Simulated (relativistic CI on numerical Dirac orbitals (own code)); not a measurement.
## Bh XXXIV: sensitivity of the levels to the model

Base calculation: Dirac-Coulomb-Breit CI, separate exchange-only KLI orbitals for each configuration, a model potential for QED, unscaled Slater integrals.

CI space (outside the closed core [Kr] 4d10 4f14): 5s²5p⁶5d⁶, 5s²5p⁶5d⁵5f, 5s²5p⁵5d⁷, 5s²5p⁴5d⁸, 5s²5p⁶5d⁵6s, 5s²5p⁶5d⁵5g, 5s5p⁶5d⁷, 5s²5p⁶5d⁴5f6s, 5s²5p⁶5d⁵6p, 5s²5p⁶5d⁴6s², 5p⁶5d⁸, 5s²5p⁶5d⁵6d, 5s²5p⁶5d⁵7s, 5s5p⁶5d⁶6s, 5s5p⁶5d⁵6s², 5p⁶5d⁷6s. Levels of other configurations are missing.

Variants: (1) P86 correlation estimate; (2) Breit term removed; (3) only the first configuration. Shifts of the energy above 5s²5p⁶5d⁶ ³F4, in cm⁻¹, for the lowest level and the first level of each name with at least 55 % of one term (blank where a level changes its place among those of its configuration and J or its character, or is not in the variant):

```
         Level     Base  Δ(1)   Δ(2)    Δ(3)
 5s²5p⁶5d⁶ ³F4        0     0      0       0
 5s²5p⁶5d⁶ ³P0    61023    +4   -238   +5799
 5s²5p⁶5d⁶ ⁵D3   212334    -1  +3395   -1345
 5s²5p⁶5d⁶ ³G5   239132    -1  +3778   -1903
 5s²5p⁶5d⁶ ³H6   242304    -2  +4013   -3250
 5s²5p⁶5d⁶ ³P1   287077    +4  +3276   +4494
 5s²5p⁶5d⁶ ³F3   293687    +3  +3472   +3937
 5s²5p⁶5d⁶ ⁵D2   439130    -1  +6775   -1392
 5s²5p⁶5d⁶ ⁵D0   444816     0  +6648    -496
 5s²5p⁶5d⁶ ³H5   470192    -2  +7326   -2655
 5s²5p⁶5d⁶ ¹I6   481823    -2  +7597   -3604
 5s²5p⁶5d⁶ ¹D2   574188    +6  +6899   +7305
 5s²5p⁶5d⁶ ¹S0   615850    +8  +6780  +10671
5s²5p⁵5d⁷ ⁵G°6  1408940  +924  +6339
```

At this charge energies of transitions that change n are usually good to better than 1 %, and those within a shell (Δn = 0) to a few per cent. Terms inside the open d or f shell come out 10 to 20 % too wide with unscaled integrals.

Ionisation energy from the two ground configurations alone: base 1087.71 eV; P86 correlation estimate 1089.77 eV; Breit term removed 1088.24 eV. The NIST ASD value (theoretical) is 1088 eV.

LS names give the leading component of a level, which can be under half, so a name can repeat, a term be missing and a line seem to break the LS rules.

Cost: 4 timed runs behind this needed 0.13 to 2.4 s of wall time each, on one thread (processor not recorded).
